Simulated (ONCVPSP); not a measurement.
# titanium (Ti): excitation energies, all-electron against ONCV

| Quantity | Value |
| --- | --- |
| Element | titanium (Ti) |
| Generator | ONCVPSP 4.0.1 |
| Type | optimised norm-conserving Vanderbilt (ONCV) |
| Functional | PBE |
| Relativity | scalar-relativistic |
| Frozen core | [Ne] |
| Valence charge | 12 |
| Reference configuration | 3s2 3p6 3d3 4s1 |
| Partial waves | 3s+4s: rc 1.60 bohr, ncon 4, nbas 7, qcut 9.7 1/bohr, 2 projectors; 3p: rc 1.35 bohr, ncon 3, nbas 6, qcut 11.5 1/bohr, 2 projectors, debl 2.2 Ha; 3d: rc 1.50 bohr, ncon 4, nbas 9, qcut 12.7 1/bohr, 2 projectors, debl 3.8 Ha |
| Local potential | polynomial inside 1.35 bohr (lpopt 5, dvloc0 -1 Ha) |
| Core correction | polynomial model core, fcfact 0.7 |

Energies are relative to the spin-unpolarised reference configuration 3s2 3p6 3d3 4s1; without spin polarisation the order of configurations can differ from experiment. Not all tests gave a result: 1 of 4 tests not solved or not reliable.

```tsv
valence configuration	charge	ΔE all-electron (eV)	error AE − PS (meV)
3s2 3p6 3d2 4s2	0	-1.105	+5.0
3s2 3p6 3d2 4s1	+1	6.242	+3.2
3s2 3p6 3d1 4s2 4p1	0	3.567	+32
```

Cost: the ONCVPSP run behind this took 3.8 s on one thread (processor not recorded).
